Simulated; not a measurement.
Problem. Species: the radium ion Ra64+. Configuration: [Ar] 3d6. Method: scalar-relativistic Kohn-Sham, LDA (Slater exchange, VWN5 correlation), spin-polarised, spherical densities, finite nucleus; open shells are filled with parallel spins first (spin-orbit coupling, left out, can overturn this in heavy ions); Fermi nuclear charge, rms radius 5.7211 fm; computed with a radial shooting solver on a logarithmic mesh with Libxc functionals. Some entries of the table are withheld. Estimate them.

orbital,occ.,eigenvalue (eV),<r^2> (bohr^2),<1/r> (bohr^-1)
1s up,1,-108575.9,0.0002966,113.4
1s down,1,-108575.1,0.0002966,113.4
2s up,1,-23562.41,0.004419,26.81
2s down,1,-23539.56,0.004414,26.83
2p up,3,(1),0.003852,22.92
2p down,3,(2),0.003845,22.93
3s up,1,-8790.035,0.02650,10.33
3s down,1,-8763.313,0.02656,10.31
3p up,3,-7936.395,0.02733,9.225
3p down,3,-7910.227,0.02740,9.206
3d up,5,(3),0.02195,8.606
3d down,1,(4),0.02204,8.594

Solution. 
(1) 2p up eigenvalue (eV): -20579.41
(2) 2p down eigenvalue (eV): -20559.86
(3) 3d up eigenvalue (eV): -7228.709
(4) 3d down eigenvalue (eV): -7196.552

Timing: the calculation behind this needed 0.13 s (wall time) on one thread (processor not recorded).
